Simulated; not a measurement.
Reaction R1 → P1, each structure at its B3LYP-D3(BJ)/def2-TZVP stationary point, reached from a drawn start; harmonic modes at that level show minima.
R1, CHN (SMILES C#N) (charge 0, multiplicity 1):
```csv
atom,x (Å),y (Å),z (Å)
C,0.0000,0.0000,-0.0264
N,0.0000,0.0000,1.1197
H,0.0000,0.0000,-1.0932
```
P1, CHN (SMILES [C-]#[NH+]) (charge 0, multiplicity 1, Z-matrix in Å and degrees):
```
N
C 1 1.1640
H 1 0.9975 2 180.00
```

P less R. No zero-point or thermal terms.

Correlated levels freeze the cores.

Codes used: unnamed code (Gaussian basis) for Hartree–Fock, density functionals and correlated methods. Each number belongs to the level named beside it.

Total energies in hartree:

```json
[
 {"structure": "R1", "PBE/def2-TZVPP": "-93.347154", "r2SCAN/def2-TZVPP": "-93.404562", "CCSD(T)/cc-pVQZ": "-93.301073"},
 {"structure": "P1", "PBE/def2-TZVPP": "-93.323446", "r2SCAN/def2-TZVPP": "-93.381629", "CCSD(T)/cc-pVQZ": "-93.277543"}
]
```

Task: Work out the reaction energy at each level in kJ/mol (1 hartree = 2625.49964 kJ/mol), and say how far PBE/def2-TZVPP lies from CCSD(T)/cc-pVQZ.

Result: 
- PBE/def2-TZVPP: (-93.323446) − (-93.347154) = 0.023708 hartree = 62.2 kJ/mol
- r2SCAN/def2-TZVPP: (-93.381629) − (-93.404562) = 0.022933 hartree = 60.2 kJ/mol
- CCSD(T)/cc-pVQZ: (-93.277543) − (-93.301073) = 0.023530 hartree = 61.8 kJ/mol
PBE/def2-TZVPP less CCSD(T)/cc-pVQZ: 0.023708 − 0.023530 hartree, just under half a kJ/mol. CCSD(T)/cc-pVQZ is the level counted from, the highest shown, and no exact or measured value.

The program is an electronic-structure code.
